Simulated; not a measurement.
The numbers below are computed, except where a source is named.
All-electron atom: Pa+ in [Rn] 5f2 7s2.

Code: a radial shooting solver on a logarithmic mesh with Libxc functionals. Model: scalar-relativistic Kohn-Sham, PBE, spin-unpolarised, spherical densities, point nucleus.

Energy parts (Ry):
| part | energy |
|---|---|
| total | -54411.4309 |
| kinetic | 63786.7754 |
| electron-nucleus | -137517.4600 |
| Hartree | 20244.1673 |
| exchange-correlation | -924.9137 |

Orbitals (lengths in bohr, moments of r in powers of bohr; <r^-3> diverges for s and p1/2):
| orbital | occ. | eigenvalue (Ry) | <r^-3> |
|---|---|---|---|
| 1s | 2 | -8309.905 | - |
| 2s | 2 | -1547.645 | - |
| 2p | 6 | -1289.752 | 45380 |
| 3s | 2 | -389.6274 | - |
| 3p | 6 | -317.8725 | 10960 |
| 3d | 10 | -254.7884 | 1229 |
| 4s | 2 | -98.93286 | - |
| 4p | 6 | -75.49632 | 2863 |
| 4d | 10 | -51.61691 | 291.8 |
| 4f | 14 | -26.17513 | 64.73 |
| 5s | 2 | -22.18907 | - |
| 5p | 6 | -15.00616 | 664.8 |
| 5d | 10 | -7.37754 | 54.60 |
| 6s | 2 | -3.89350 | - |
| 6p | 6 | -2.17282 | 107.6 |
| 7s | 2 | -0.71590 | - |
| 5f | 2 | -0.69916 | 4.779 |

The highest occupied level is 5f at -9.513 eV. For comparison, the ionisation energy in NIST's Atomic Spectra Database is 11.9 eV (semi-empirical). In exact Kohn-Sham theory the highest level is minus the ionisation energy, but local and semilocal functionals leave it too shallow, through self-interaction and a potential that decays too fast; potentials with the right tail come closer.

Beside tabulated values, note that spin-unpolarised runs miss the spin-polarisation part of the exchange energy of open shells, and scalar-relativistic runs lack spin-orbit coupling.

The run behind this took 0.15 s (wall time) on one thread (processor not recorded).
